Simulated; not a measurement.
The numbers below are computed, except where a source is named.
Ds, configuration [Rn] 5f14 6d9 7s1 (a chosen configuration; the ground configuration is not known).

Code: a radial shooting solver on a logarithmic mesh with Libxc functionals. Model: Dirac Kohn-Sham, PBEsol, spin-unpolarised, spherical densities, finite nucleus; open shells fill j = l - 1/2 first; Fermi nuclear charge, rms radius 6.05 fm (estimated from 0.836 A^(1/3) + 0.57 fm).

Energy parts (eV):
part                       energy
total                 -1225920.61
kinetic                1714348.58
electron-nucleus      -3362674.23
Hartree                 440564.08
exchange-correlation    -18159.04

Orbitals (lengths in bohr, moments of r in powers of bohr; <r^-3> diverges for s and p1/2):
orbital  occ.  eigenvalue (eV)  <r^-3>      <r^2>  small-component weight
1s1/2       2        -182135.6       -  0.0001504                1.96e-01
2s1/2       2        -36668.08       -   0.002142                4.83e-02
2p1/2       2        -35713.71       -   0.001389                4.89e-02
2p3/2       4        -25934.49   69060   0.002537                3.74e-02
3s1/2       2        -9764.800       -    0.01412                1.69e-02
3p1/2       2        -9295.699       -    0.01234                1.70e-02
3p3/2       4        -6942.024   18600    0.01831                1.36e-02
3d3/2       4        -6200.598    3367    0.01343                1.35e-02
3d5/2       6        -5788.825    2277    0.01495                1.28e-02
4s1/2       2        -2751.530       -    0.06360                6.56e-03
4p1/2       2        -2522.679       -    0.06177                6.49e-03
4p3/2       4        -1857.308    5402    0.08604                5.17e-03
4d3/2       4        -1499.019   953.5    0.08194                4.94e-03
4d5/2       6        -1389.403   621.7    0.08892                4.66e-03
4f5/2       6        -918.4587   168.1    0.07672                4.31e-03
4f7/2       8        -886.4633   152.8    0.07979                4.20e-03
5s1/2       2        -693.9283       -     0.2480                2.45e-03
5p1/2       2        -592.6565       -     0.2580                2.35e-03
5p3/2       4        -404.9927    1515     0.3572                1.81e-03
5d3/2       4        -257.0229   239.4     0.4077                1.57e-03
5d5/2       6        -230.1740   152.6     0.4439                1.46e-03
6s1/2       2        -116.9598       -      1.067                6.96e-04
6p1/2       2         -81.7575       -      1.240                6.02e-04
5f5/2       6         -57.6964   29.24     0.6491                1.02e-03
5f7/2       8         -52.3369   26.01     0.6828                9.82e-04
6p3/2       4         -45.2207   271.7      1.897                3.98e-04
7s1/2       1          -8.0247       -      8.000                8.88e-05
6d3/2       4          -7.2467   23.00      3.997                1.98e-04
6d5/2       5          -4.8415   12.88      4.946                1.63e-04
7p1/2       0          -2.2833       -      15.55                4.45e-05

The highest occupied level is 6d5/2 at -4.842 eV. Summed over all electrons, <r^2> = 79.86 bohr^2, which gives a Langevin (diamagnetic) susceptibility term of -63.2 x 10^-6 cm^3/mol. The electron density at the nucleus is 2.913e+07 e/bohr^3.

Time and hardware: the calculation behind this took 0.3 s of wall time on one thread of Arm Neoverse N1. The host was shared, so the time is rough.
